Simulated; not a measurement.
## Ligand exchange: C3H9B + H2S2 → C3H9BS + H2S

Species: C3H9B `BC(C)C`, singlet; H2S2 `SS`, singlet; C3H9BS `CC(C)BS`, singlet; H2S (hydrogen sulfide) `S`, singlet. The partners trade H for SH: B–H and S–SH bonds give way to B–SH and S–H.

Shapes, held fixed at every level: PBE0-D4/def2-TZVP. Flexible molecules stand in one conformer, not always the lowest. Programs: an electronic-structure code. The zero-point and thermal change to 298 K, harmonic and unscaled (PBE0-D4/def2-TZVP), is +2.1 kJ/mol.

| level | kind | ΔH(298 K) (kJ/mol) | less CCSD(T)/CBS estimate | core time (sum over the molecules) |
| --- | --- | --- | --- | --- |
| B3LYP-D4/def2-TZVPP | global hybrid | -139.1 | +6.1 | 47 s |
| PBE0-D4/def2-TZVPP | global hybrid | -142.9 | +2.3 | 29 s |
| r2SCAN0-D4/def2-TZVPP | global hybrid | -145.8 | -0.6 | 48 s |
| B2PLYP/def2-TZVPP | double hybrid | -142.7 | +2.5 | 79 s |
| MP2/def2-TZVPP | perturbation theory | -155.5 | -10.3 | – |
| CCSD(T)/def2-TZVPP | coupled cluster or CI | -152.6 | -7.4 | 32 min |
| CCSD/def2-TZVPP | coupled cluster or CI | -149.7 | -4.5 | – |
| CCSD(T)/CBS estimate | coupled cluster or CI | -145.2 | 0.0 | 36 min |

The highest level, CCSD(T)/CBS estimate, gives ΔH(298 K) = -145.2 kJ/mol; the levels span -155.5 to -139.1. The column of differences is taken from that level and isn't an error. No measured value is set beside it here. The CBS estimate extrapolates MP2 from def2-TZVPP and def2-QZVPP and adds CCSD(T) − MP2 in the triple-zeta set, cores frozen. Core time is wall time times threads, on shared x86 and Arm servers, and rough.

Run times: 24 of the runs behind this (inputs of 3 to 14 atoms) took 0.25 s to 6.8 min of wall time each (median 6.3 s), on 2 to 4 threads of Arm Neoverse V1 or Arm Neoverse V2 (where recorded). Of these: PBE0-D4/def2-TZVPP single point (4 runs), 0.25 to 6 s each; CCSD(T)/def2-TZVPP single point (4 runs), 0.3 s to 6.8 min each. Each time covers all that its run computed. Some hosts were shared with other jobs. The program was a development build.
